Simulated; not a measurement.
`B[Si](O)(O)F`. Total charge 0; spin multiplicity 1.

```json
{"atom": "B1", "x (Å)": "-0.024", "y (Å)": "1.626", "z (Å)": "0.167"}
{"atom": "Si2", "x (Å)": "-0.133", "y (Å)": "-0.374", "z (Å)": "0.109"}
{"atom": "O3", "x (Å)": "1.212", "y (Å)": "-1.133", "z (Å)": "-0.440"}
{"atom": "O4", "x (Å)": "-1.359", "y (Å)": "-0.867", "z (Å)": "-0.839"}
{"atom": "F5", "x (Å)": "-0.368", "y (Å)": "-0.843", "z (Å)": "1.626"}
{"atom": "H6", "x (Å)": "-0.922", "y (Å)": "2.328", "z (Å)": "-0.188"}
{"atom": "H7", "x (Å)": "0.962", "y (Å)": "2.160", "z (Å)": "0.585"}
{"atom": "H8", "x (Å)": "1.996", "y (Å)": "-1.115", "z (Å)": "0.110"}
{"atom": "H9", "x (Å)": "-1.364", "y (Å)": "-1.780", "z (Å)": "-1.131"}
```

**Question.** List the harmonic frequencies (cm⁻¹, unscaled) at PBE0-D4/def2-TZVP. (Best estimate.)

**Answer.** The program gave: 61, 169, 186, 242, 256, 322, 356, 365, 631, 647, 792, 814, 864, 900, 937, 986, 1178, 2596, 2683, 3911, 3926.

**Question.** Is this a minimum?

**Answer.** Yes, all 21 modes are real.

**Question.** Give the ideal-gas thermochemistry at 298.15 K and 1 bar (rigid rotor, harmonic oscillator; point group C1, symmetry number 1).

**Answer.** Zero-point energy 136.5 kJ/mol; H(298) − E = 158.8 kJ/mol; entropy 350.1 J/(mol·K), of which translation 165.5, rotation 109.7, vibration 74.9; G(298) − E = 54.5 kJ/mol. Modes under 100 cm⁻¹ are hindered rotations or soft bends, so the harmonic entropy is rough.

**Question.** And at 400, 500, 600, 800 and 1000 K?

**Answer.** 
| T (K) | H − E (kJ/mol) | S (J/mol/K) | G − E (kJ/mol) |
| --- | --- | --- | --- |
| 400 | 171.4 | 386.2 | 16.9 |
| 500 | 185.1 | 416.8 | -23.3 |
| 600 | 199.9 | 443.8 | -66.3 |
| 800 | 231.6 | 489.2 | -159.8 |
| 1000 | 265.2 | 526.7 | -261.5 |

**Question.** Rotational constants (cm⁻¹)?

**Answer.** 0.1345, 0.1222, 0.1175.

Wall-clock times of runs on this molecule (9 atoms): PBE0-D4/def2-TZVP vibrational analysis, 2.1 min; PBE0-D4/def2-TZVP relaxation, 2.7 min. They ran on 2 threads of Arm Neoverse V2. The hosts were shared, and the program was a development build.
